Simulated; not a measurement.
Reactions of C₂H₇NO₂Si, SMILES `C=C[Si](N)(O)O`.

Isolated molecules relaxed with PBE0-D4/def2-TZVP; ΔE leaves out vibrations. CBS: MP2 limit from def2 TZ/QZ plus the TZ coupled-cluster correction, frozen cores. This one scheme is used for every species, atoms too. DFT in def2-TZVPP. B3LYP here is the variant with VWN-RPA as its local correlation; programs differ in this. No spin–orbit coupling; open shells (•) take unrestricted orbitals. Spin–orbit coupling would lower the free atoms: a little for C, O, Si. One conformer a species, not always the lowest.

| reaction | ωB97M-V (kJ/mol) | B2PLYP (kJ/mol) | HF/CBS(def2) (kJ/mol) | B3LYP-D4 (kJ/mol) | CCSD(T)/CBS(def2) (kJ/mol) |
| --- | --- | --- | --- | --- | --- |
| `C=C[Si](N)(O)O` → `CC(=N)O[SiH2]O` | 104 | 102 | 101 | 101 | 115 |
| `C=C[Si](N)(O)O` + `O[SiH3]` → `C=C[Si](O)(O)O[SiH3]` + NH₃ | -67 | -68 | -79 | -71 | -69 |
| `C=C[Si](N)(O)O` + `CS(C)(=O)=O` → `C=CCS(C)(=O)=O` + `N[SiH](O)O` | 35 | 33 | 36 | 33 | 32 |
| `C=C[Si](N)(O)O` + CH₄ → `C=C[Si](C)(N)O` + H₂O | 121 | 126 | 139 | 123 | 117 |
| `C=C[Si](N)(O)O` → 2 C• + 7 H• + N• + 2 O• + Si• | 5285 | 5210 | 3759 | 5260 | 5280 |
| `C=C[Si](N)(O)O` → `N[SiH](C=O)CO` | 364 | 364 | 375 | 357 | 375 |
| `C=C[Si](N)(O)O` + H₂O → `C=C[Si](O)(O)O` + NH₃ | -50 | -53 | -58 | -50 | -48 |
| `C=C[Si](N)(O)O` + H–F → `C=C[Si](N)(O)F` + H₂O | -48 | -49 | -56 | -48 | -47 |
| `C=C[Si](N)(O)O` + `C=C[SiH2]O[SiH3]` → `C=C[Si](O)(O)O[SiH3]` + `C=C[SiH2]N` | -5 | -4 | -5 | -4 | -4 |
| `C=C[Si](N)(O)O` + SiH₄ → `C=C[Si](O)(O)[SiH3]` + NH₃ | 84 | 82 | 100 | 76 | 78 |

Largest T1 diagnostic: 0.015, for `CS(C)(=O)=O`.

Wall-clock times of runs on species here (2 to 15 atoms): PBE0-D4/def2-TZVPP single point (19 runs), 0.15 to 16 s each on 2 to 4 threads, plus one NVIDIA H100 GPU for 7 of the runs; PBE0-D4/def2-TZVP vibrational analysis (13 runs), 0.8 s to 5.3 min each on 2 to 4 threads, plus one NVIDIA H100 GPU for one of the runs. They ran on AMD EPYC 7R13 or Arm Neoverse V1 (where recorded). Some hosts and some GPUs were shared, and the program was a development build.
